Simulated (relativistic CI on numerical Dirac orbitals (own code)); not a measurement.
**Es⁶¹⁺: computed level list**

Calculated at this level of theory: Dirac-Coulomb-Breit CI, orbitals from a KLI potential per configuration, model QED (radiative potential, 1s self-energy scaled to tabulated hydrogen-like ionisation energies), unscaled Slater integrals (own radial code, finite nucleus).

CI space (outside the closed core [Ar] 3d10): 4s2 4p6 4d2, 4s2 4p6 4d 4f, 4s2 4p5 4d3, 4s2 4p5 4d2 4f, 4s 4p6 4d3, 4s 4p6 4d2 4f, 4s2 4p6 4f 5s, 4s2 4p6 4d 5s, 4s2 4p6 4d 5p, 4s2 4p6 4d 5d, 4s2 4p5 4d2 5s, 4s2 4p6 4d 5f, 4s2 4p6 4d 5g, 4s2 4p6 5s 5p, 4s 4p6 4d2 5s, 4s2 4p6 4d 6s, 4s2 4p6 4d 6d, 4s2 4p6 4d 6g, 4s2 4p6 4f2, 4s2 4p5 4f3, 4s 4p6 4f3, 4p6 4d4, 4p5 4d5, 4p5 4d4 4f, 4s2 4p6 4f 5p, 4s2 4p5 4f2 5p, 4s 4p6 4f2 5p, 4s2 4p6 5s2, 4s2 4p5 4f 5s2, 4s 4p6 4f 5s2, 4s2 4p6 5p2, 4s2 4p5 4f 5p2, 4s 4p6 4f 5p2, 4p6 4d3 5s, 4p5 4d4 5s, 4p5 4d3 4f 5s, 4s 4p6 4d 5s2, 4s 4p5 4d 4f 5s2, 4p6 4d 4f 5s2. Double excitations out of closed p, d and f shells are left out; levels of such configurations are missing from the list, as are those of other unlisted configurations, and high levels can miss mixing partners. These lack a partner that the ground configuration has and come out too high: 4s2 4p5 4d2 5s, 4s 4p6 4d2 5s.

The lowest level is 4s2 4p6 4d2 3F_2, with 70 % of that term; Hund's rules for 4s2 4p6 4d2 give 3F with J = 2, in agreement.

```csv
No.,Configuration,Term,J,E (eV),%,Next component (%),Landé g,Lifetime (s)
1,4s2 4p6 4d2,3F,2,0.000,70,25 1D,0.774,
2,4s2 4p6 4d2,3P,0,14.123,65,34 1S,,9.55e-02
3,4s2 4p6 4d2,3F,3,84.914,100,,1.074,1.74e-07
4,4s2 4p6 4d2,3P,2,90.954,50,27 1D,1.164,3.76e-07
5,4s2 4p6 4d2,3P,1,93.400,99,,1.492,2.92e-07
6,4s2 4p6 4d2,1G,4,93.469,75,24 3F,1.052,1.40e-04
7,4s2 4p6 4d2,3F,4,174.675,75,24 1G,1.179,1.34e-07
8,4s2 4p6 4d2,1D,2,179.735,47,46 3P,1.199,1.30e-07
9,4s2 4p6 4d2,1S,0,194.375,65,34 3P,,1.01e-07
10,4s2 4p5 4d3,3D°,2,256.467,28,17 5F°,1.084,4.46e-11
11,4s2 4p5 4d3,5D°,1,260.839,24,23 3P°,1.027,2.73e-11
12,4s2 4p5 4d3,3P°,0,262.066,49,43 5D°,,7.14e-09
13,4s2 4p5 4d3,3F°,3,263.918,26,18 3G°,1.059,9.46e-11
14,4s2 4p5 4d3,5F°,3,334.404,37,22 3D°,1.266,6.70e-11
15,4s2 4p5 4d3,5S°,2,338.464,26,23 3P°,1.492,5.70e-11
16,4s2 4p5 4d3,5G°,4,338.804,31,22 3F°,1.183,1.18e-10
17,4s2 4p5 4d3,5D°,2,342.406,38,33 3F°,1.109,2.72e-11
18,4s2 4p5 4d3,5D°,1,342.939,40,34 3D°,1.005,4.15e-11
19,4s2 4p5 4d3,3G°,5,344.483,33,33 3H°,1.135,5.60e-11
20,4s2 4p5 4d3,5D°,0,344.702,40,38 3P°,,4.50e-11
21,4s2 4p5 4d3,3G°,3,345.085,43,21 3F°,1.028,4.71e-11
22,4s2 4p5 4d3,3F°,4,345.088,29,21 3H°,1.073,6.49e-11
23,4s2 4p5 4d3,3H°,6,345.214,42,26 3I°,1.102,7.69e-03
24,4s2 4p5 4d3,3G°,4,350.271,34,24 3F°,1.090,1.20e-10
25,4s2 4p5 4d3,3D°,2,351.205,33,24 5D°,1.201,5.70e-11
26,4s2 4p5 4d3,3S°,1,351.360,32,26 3P°,1.611,2.50e-11
27,4s2 4p5 4d3,3G°,3,352.586,27,23 3F°,1.132,3.59e-11
28,4s2 4p5 4d3,1H°,5,356.616,32,31 3G°,1.065,1.37e-10
29,4s2 4p5 4d3,3G°,3,360.000,43,23 4s2 4p6 4d 4f 3G°,0.849,1.91e-12
30,4s2 4p5 4d3,3F°,4,362.249,42,19 3G°,1.193,2.07e-10
```

Energies count from the lowest computed level; ° marks odd parity; lifetimes are radiative, by E1, M1, E2, M2, E3 decay to levels of this space only.

The mean weight of the leading LS term, summed over parents, in these 30 levels is 46 %, and that of the leading jj configuration (from the same eigenvectors) 98 %, so jj coupling describes them better and the LS labels are nominal.

At this charge energies of transitions that change n are usually good to better than 1 %, and those within a shell (Δn = 0) to a few per cent.

LS names give the leading component of a level, which can be under half, so a name can repeat, a term be missing and a line seem to break the LS rules.

Timing: the calculation behind this took 16 s of wall time on one thread of Arm Neoverse V1. The host was shared with other jobs, which can slow a run.
